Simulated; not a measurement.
Saddle point of CH$_{6}$AlCl$_{2}$N, singlet (CH₃AlCl₂ ([CH3][Al]([Cl])[Cl]) + NH₃ → AlNH₂Cl₂ ([NH2][Al]([Cl])[Cl]) + CH₄; bonds formed: C2–H5; dative contacts that become bonds: Al1–N6; bonds broken: Al1–C2, H5–N6), PBE0-D4/def2-TZVP structure:

```xyz
11
angstrom
Al -0.7619 -0.5574 -0.3545
C 1.0606 -0.4080 0.7329
Cl -0.4187 -1.7196 -2.0716
Cl -2.2988 -1.0867 0.9786
H 0.4139 0.6854 0.1171
N -0.5728 1.2877 -0.6157
H 2.0273 -0.3420 0.2303
H 1.1303 0.0142 1.7371
H 0.8880 -1.4854 0.8906
H -0.3033 1.6635 -1.5150
H -1.1647 1.9481 -0.1297
```

Energies are electronic, without zero-point energy. Barriers and step energies count from the start structure reached by relaxing down the imaginary mode; all methods use the PBE0-D4 structures, on which another method's saddle can fall below an end. Computed with an electronic-structure code (basis: def2-TZVPP, with def2-QZVPP for the basis limit); correlated methods freeze the cores. B3LYP uses VWN-RPA correlation. Extrapolation: Hartree–Fock as exp(−7.88 √X), correlation as X^−2.97.

```tsv
method	barrier (kJ/mol)	step energy (kJ/mol)
SPW92	119.5	56.3
PBE-D4	136.8	42.6
BLYP-D4	?	30.5
r2SCAN-D4	143.6	42.3
B97M-V	159.4	38.1
PBE0-D4	151.3	47.9
B3LYP-D4	158.1	35.6
r2SCAN0-D4	?	46.3
BHLYP-D4	?	40.2
CAM-B3LYP-D4	162.0	38.6
wB97X-V	164.0	43.4
wB97M-V	162.9	42.7
B2PLYP	161.8	35.7
PBE-QIDH	161.2	48.5
RPA on PBE	163.1	37.7
HF	211.8	32.8
MP2	159.1	40.8
CCSD	173.4	40.3
CCSD(T)	165.5	41.1
```

(1) Fill in the withheld barriers. (An estimate is asked for; the value comes from the calculation.)

T1 diagnostic: at most 0.010. The start structure is not quite a true minimum (one mode of 74i cm⁻¹).

## Answers

(1) The calculation gives: r2SCAN0-D4 155.1; BLYP-D4 147.3; BHLYP-D4 176.1 kJ/mol. Each is the energy of the saddle less that of the start structure, by the same method.

For comparison, the barrier by CCSD(T) at an estimated basis limit (MP2 extrapolated from triple and quadruple zeta, plus CCSD(T) − MP2 in triple zeta) is 164.7 kJ/mol.

The step is the kind of exchange with an N–H group that builds nitride films in atomic layer and chemical vapour deposition.

Labels in which every atom is bracketed show which atoms are joined, not bond orders.

For scale, one of the runs: CCSD(T)/def2-TZVPP, 272 basis functions, launched by `dft run in.yaml --threads 8 --pin off --events-out ev --progress --plain --max-ram 19148MiB`. Time: 120 s of wall clock on 8 CPU threads of an Arm Neoverse V1; the host was shared. Peak host memory: 6.7 GiB.
